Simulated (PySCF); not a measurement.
## What settings do to a single point of Th(NC)4

The sound run of Th(NC)4 (singlet) uses PySCF 2.14.0, RKS PBE, Th Stuttgart RSC 1997 with ECP60, N def2-SVP, C def2-SVP; non-relativistic Hamiltonian with scalar-relativistic core potentials where named; density fitting; no spin-orbit coupling, grid (50, 194), threshold 1e-8 Eh and 55 cycles, at the relaxed geometry:

```xyz
9

Th    0.0000    0.0000    0.0000
N     1.3176    1.3176    1.3176
C     2.0122    2.0122    2.0122
N    -1.3176   -1.3176    1.3176
C    -2.0122   -2.0122    2.0122
N     1.3176   -1.3176   -1.3176
C     2.0122   -2.0122   -2.0122
N    -1.3176    1.3176   -1.3176
C    -2.0122    2.0122   -2.0122
```

There Th1 has a Mulliken charge of 1.46 e and the dipole about the centre of mass is 0.00 D. Each run below changes one thing and starts from free metal ions and neutral atoms unless it says otherwise; with 55 cycles, smearing, a level shift and second-order steps follow where DIIS fails, and their cycles count. Energy shifts count from the sound run. On f atoms grids over 110 angular points are at least (60, 302).

| change | outcome | cycles | energy shift (eV) | largest force component (eV/Å) | charge on Th1 (e) | dipole about the centre of mass (D) |
| --- | --- | --- | --- | --- | --- | --- |
| C9 put 1.1 Å from Th1, limit 85 cycles | not converged | 85 | – | – | – | – |
| spin (2S) set to 8, limit 85 cycles | not converged | 52 | – | – | – | – |
| threshold 0.0001 | converged | 7 | 0.0002 | 0.01 | 1.46 | 0.00 |
| grid (40, 110) | converged | 9 | -0.0496 | 0.01 | 1.47 | 0.00 |

Problem. How does the run with this change end: all coordinates × 0.94?

Solution. outcome converged, cycles 9, energy shift (eV) 1.92, largest force component (eV/Å) 5.09, charge on Th1 (e) 1.53, dipole about the centre of mass (D) 0.00.

Forces carry noise of the integration grid, about 0.01 to 0.03 eV/Å.

No other spin state of this charge was computed.

Cost: 7 timed runs behind this (inputs of 9 atoms; 2 unconverged or failed) lasted 8 to 49 s of wall time each (median 28 s), on 4 threads of Arm Neoverse V2. The hosts were shared, so the times are rough.
